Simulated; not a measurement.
Start from `C[B]([SiH3])[SnH3]` and change one atom or group to get `CB(O)[SiH3]`.

PBE0-D4/def2-TZVP geometries, multiplicity 1. Each molecule was computed in one conformer, which needn't be the lowest.

Elements past krypton have def2 core potentials.

```json
{"property": "LUMO energy (ωB97M-V/def2-TZVPP) / eV", "`C[B]([SiH3])[SnH3]`": "-0.38"}
{"property": "size of the dipole moment (ωB97M-V/def2-TZVPP) / D", "`C[B]([SiH3])[SnH3]`": "1.66"}
{"property": "HOMO–LUMO gap (PBE0/def2-TZVPP) / eV", "`C[B]([SiH3])[SnH3]`": "4.87"}
{"property": "LUMO energy (PBE0/def2-TZVPP) / eV", "`C[B]([SiH3])[SnH3]`": "-2.34"}
{"property": "LUMO energy (B3LYP/def2-TZVPP) / eV", "`C[B]([SiH3])[SnH3]`": "-2.50"}
{"property": "size of the dipole moment (PBE/def2-TZVPP) / D", "`C[B]([SiH3])[SnH3]`": "1.66"}
```

Task: What does the change do to each property? (An estimate is asked.)

Result: The calculation gave: 
| property | `CB(O)[SiH3]` | shift |
| --- | --- | --- |
| LUMO energy (ωB97M-V/def2-TZVPP) / eV | 1.24 | 1.62 |
| size of the dipole moment (ωB97M-V/def2-TZVPP) / D | 0.53 | -1.13 |
| HOMO–LUMO gap (PBE0/def2-TZVPP) / eV | 6.95 | 2.08 |
| LUMO energy (PBE0/def2-TZVPP) / eV | -0.72 | 1.62 |
| LUMO energy (B3LYP/def2-TZVPP) / eV | -0.91 | 1.59 |
| size of the dipole moment (PBE/def2-TZVPP) / D | 0.54 | -1.12 |

With PBE0 the HOMO falls by 0.46 eV and the LUMO rises by 1.62 eV, so the gap widens by about 2.08 eV. PBE moves the HOMO by -0.26 eV and ωB97M-V by -0.58 eV. Dipoles are sizes alone; their direction can turn.

B3LYP here is the variant with VWN-RPA as its local correlation; programs differ in this.

Positive LUMOs are unbound, so they and the gaps depend on the basis.

Wall-clock times of runs on species here (11 to 13 atoms): PBE0-D4/def2-TZVPP single point (2 runs), 3.8 to 4.2 s each on 2 to 4 threads; B97M-V/def2-TZVPP single point, 11 s on 2 threads; wB97M-V/def2-TZVPP single point (2 runs), 16 to 17 s each on 2 to 4 threads; PBE0-D4/def2-TZVP relaxation (2 runs), 63 to 91 s each on 2 to 4 threads; PBE0-D4/def2-TZVP vibrational analysis, 3.1 min on 2 threads. They ran on Arm Neoverse V1 or Intel Xeon Platinum 8259CL. The hosts were shared with other jobs. The program was a development build.
